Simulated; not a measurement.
Species: Pu I. Configuration: [Rn] 5f6 6d1.5 7s0.5 (fractional occupations, a model configuration).

Method: scalar-relativistic Kohn-Sham, BLYP, spin-polarised, spherical densities, finite nucleus; open shells are filled with parallel spins first (spin-orbit coupling, left out, can overturn this in heavy ions); Fermi nuclear charge, rms radius 5.8948 fm; computed with a radial shooting solver on a logarithmic mesh with Libxc functionals.

Energy parts (hartree):
| part | energy |
|---|---|
| total | -29550.4833 |
| kinetic | 35020.1909 |
| electron-nucleus | -75056.1141 |
| Hartree | 10977.5269 |
| exchange-correlation | -492.0870 |

Orbitals (lengths in bohr, moments of r in powers of bohr; <r^-3> diverges for s and p1/2; r(90%) holds 90 % of the orbital's charge):
| orbital | occ. | eigenvalue (hartree) | <r^-3> | r(90%) |
|---|---|---|---|---|
| 1s down | 1 | -4490.135 | - | 0.0245 |
| 1s up | 1 | -4490.135 | - | 0.0245 |
| 2s up | 1 | -846.5119 | - | 0.0868 |
| 2s down | 1 | -846.5109 | - | 0.0868 |
| 2p up | 3 | -698.4610 | 52080 | 0.0851 |
| 2p down | 3 | -698.4601 | 52080 | 0.0851 |
| 3s up | 1 | -215.1457 | - | 0.210 |
| 3s down | 1 | -215.1251 | - | 0.210 |
| 3p up | 3 | -174.2407 | 12740 | 0.221 |
| 3p down | 3 | -174.2191 | 12740 | 0.221 |
| 3d up | 5 | -139.7792 | 1388 | 0.208 |
| 3d down | 5 | -139.7622 | 1388 | 0.208 |
| 4s up | 1 | -55.41154 | - | 0.442 |
| 4s down | 1 | -55.39760 | - | 0.442 |
| 4p up | 3 | -42.05229 | 3388 | 0.482 |
| 4p down | 3 | -42.04061 | 3387 | 0.482 |
| 4d up | 5 | -28.97004 | 338.0 | 0.512 |
| 4d down | 5 | -28.95718 | 337.9 | 0.511 |
| 4f up | 7 | -15.25370 | 76.23 | 0.526 |
| 4f down | 7 | -15.23349 | 76.23 | 0.526 |
| 5s up | 1 | -12.34531 | - | 0.903 |
| 5s down | 1 | -12.27713 | - | 0.900 |
| 5p up | 3 | -8.17570 | 818.8 | 1.03 |
| 5p down | 3 | -8.08632 | 826.1 | 1.02 |
| 5d up | 5 | -3.88335 | 66.90 | 1.23 |
| 5d down | 5 | -3.77351 | 67.67 | 1.23 |
| 6s up | 1 | -1.79027 | - | 2.01 |
| 6s down | 1 | -1.67580 | - | 2.03 |
| 6p up | 3 | -0.81128 | 125.3 | 2.59 |
| 6p down | 3 | -0.71879 | 119.5 | 2.64 |
| 7s up | 0.5 | -0.13874 | - | 6.14 |
| 5f up | 6 | -0.06691 | 6.377 | 2.40 |
| 6d up | 1.5 | -0.04288 | 2.678 | 6.43 |

The highest occupied level is 6d up at -1.167 eV. The electron density at the nucleus is 8.029e+06 e/bohr^3 (large components only).

The calculation behind this took 0.35 s (wall time) on one thread (processor not recorded).
